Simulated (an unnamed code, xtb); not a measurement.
One start relaxed at several levels (xtb for GFN2-xTB, else the unnamed code in def2-TZVPD with def2 ECPs; no orbitals frozen; the unnamed code runs restricted): [CdH3]−, start shape: pyramidal, angles summing to 284°.

```xyz
4

Cd     0.2077     0.4403     0.4634
H     -0.1449     0.9083    -1.1229
H     -1.2107    -0.4602     0.6550
H      1.1479    -0.8882     0.0045
```
Charge -1, spin multiplicity 1.

Bonds are judged by distance (1.2 times the sum of covalent radii, 1.32 for bridging hydrogen, 1.5 where pieces are held stiffly; atoms across a flat four-ring of two O, N, S or halogen bridges, and doubly bridged s-block atoms, are not joined).

```csv
level,first stationary point,lowering from it (kcal/mol),final structure,point group,Cd–H bonds (Å),lowest mode (cm⁻¹),"rough cost (core-s, shared machine)"
GFN2-xTB,minimum,0.0,"same bonds, trigonal planar",D3h,1.806,355,-
HF,minimum,0.0,"same bonds, trigonal planar",D3h,1.845,552,30
MP2,minimum,0.0,"same bonds, trigonal planar",D3h,1.760,522,40
CCSD(T),minimum,0.0,"same bonds, trigonal planar",D3h,___,___,300
```

Q: Estimate the withheld CCSD(T) entries.

A: 
- CCSD(T), Cd–H bonds (Å): 1.789
- CCSD(T), lowest mode (cm⁻¹): 510

CCSD(T): Frozen orbitals beyond the core potentials: 0.
